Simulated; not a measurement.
Species: C5H11O, net charge 0, doublet state. It need not be the lowest isomer of its formula. 
Coordinates optimised at B3LYP-D3(BJ)/def2-TZVP:
SMILES: C[C](C)CCO
```xyz
17

C     -1.6276     0.7875     1.1536
C     -1.1009     0.0285    -0.0156
C     -1.6617    -1.3235    -0.2949
C      0.2006     0.4286    -0.6293
C      1.4139    -0.1123     0.1304
O      2.5896     0.3308    -0.5431
H     -2.7202     0.7498     1.1976
H     -1.3216     1.8355     1.1274
H     -1.2706     0.3749     2.1115
H     -2.7538    -1.3271    -0.2275
H     -1.3784    -1.6827    -1.2866
H     -1.3102    -2.0766     0.4293
H      0.2689     0.0652    -1.6591
H      0.2923     1.5183    -0.6620
H      1.3966     0.2549     1.1638
H      1.3729    -1.2080     0.1600
H      3.3614    -0.0029    -0.0749
```
Charge 0, spin multiplicity 2.

Dipole moments at this geometry, in debye (magnitudes).

```json
[
 {"level": "r2SCAN/def2-TZVPD", "program": "unnamed code", "dipole (D)": "1.66"},
 {"level": "B97M-V/def2-TZVPD", "program": "unnamed code", "dipole (D)": "1.60"},
 {"level": "B3LYP/def2-TZVPD", "program": "unnamed code", "dipole (D)": "(withheld)"},
 {"level": "PBE0/def2-TZVPD", "program": "unnamed code", "dipole (D)": "1.70"},
 {"level": "r2SCANh/def2-TZVPD", "program": "unnamed code", "dipole (D)": "1.68"},
 {"level": "r2SCAN0/def2-TZVPD", "program": "unnamed code", "dipole (D)": "1.71"},
 {"level": "HSE06/def2-TZVPD", "program": "unnamed code", "dipole (D)": "1.69"},
 {"level": "wB97M-V/def2-TZVPD", "program": "unnamed code", "dipole (D)": "1.72"},
 {"level": "wB97X-V/def2-TZVPD", "program": "unnamed code", "dipole (D)": "1.75"},
 {"level": "CCSD(T)/aug-cc-pVDZ", "program": "unnamed code", "dipole (D)": "(withheld)"}
]
```

Task: Fill in the missing entries.

Result: 
- B3LYP/def2-TZVPD, dipole (D): 1.70
- CCSD(T)/aug-cc-pVDZ, dipole (D): 1.70
